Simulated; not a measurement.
Values are calculated unless marked as measured or tabulated.
Species: Db2+. Configuration: [Rn] 5f14 6d2 7s1. Code: a radial shooting solver on a logarithmic mesh with Libxc functionals. Model: scalar-relativistic Kohn-Sham, SCAN, spin-unpolarised, spherical densities, finite nucleus; meta-GGA in the generalised Kohn-Sham scheme; Fermi nuclear charge, rms radius 5.96 fm (estimated from 0.836 A^(1/3) + 0.57 fm).

Normalised radial functions P(r) = r R(r), r in bohr:

r,6p,5f,6d
0.0007603,0.0026,0.0000,0.0000
0.001039,0.0042,0.0000,0.0000
0.001419,0.0068,0.0000,0.0000
0.001939,0.0109,0.0000,0.0001
0.002648,0.0174,0.0000,0.0002
0.003618,0.0275,0.0000,0.0004
0.004943,0.0430,0.0000,0.0010
0.006753,0.0655,0.0001,0.0022
0.009152,0.0954,0.0003,0.0047
0.0125,0.1332,0.0008,0.0100
0.01708,0.1711,0.0023,0.0205
0.02334,0.1918,0.0066,0.0398
0.03188,0.1663,0.0179,0.0715
0.04355,0.0658,0.0459,0.1148
0.0595,-0.1026,0.1079,0.1556
0.08129,-0.2464,0.2258,0.1575
0.111,-0.2036,0.4039,0.0750
0.1505,0.0756,0.5820,-0.0855
0.2056,0.3477,0.6192,-0.2187
0.2809,0.1910,0.3344,-0.1462
0.3837,-0.3286,-0.2764,0.1376
0.5243,-0.4912,-0.9054,0.3390
0.7162,0.0732,-1.1584,0.1727
0.9785,0.7976,-0.9770,-0.2730
1.337,0.9894,-0.6065,-0.6564
1.826,0.6768,-0.2852,-0.7632
2.475,0.2919,-0.1035,-0.6085
3.381,0.0721,-0.0251,-0.3483
4.619,0.0089,-0.0036,-0.1314
6.311,0.0004,-0.0002,-0.0283
8.621,0.0000,0.0000,-0.0029

6p: eigenvalue -54.506 eV, 4 radial nodes at r = 0.0497, 0.141, 0.317, 0.696 bohr, <r> = 1.42 bohr, 90 % of the charge inside 2.04 bohr. 5f: eigenvalue -41.207 eV, 1 radial node at r = 0.338 bohr, <r> = 0.896 bohr, 90 % of the charge inside 1.39 bohr. 6d: eigenvalue -18.932 eV, 3 radial nodes at r = 0.129, 0.335, 0.817 bohr, <r> = 2.13 bohr, 90 % of the charge inside 3.22 bohr.

The calculation behind this took 0.17 s (wall time) on one thread (processor not recorded).
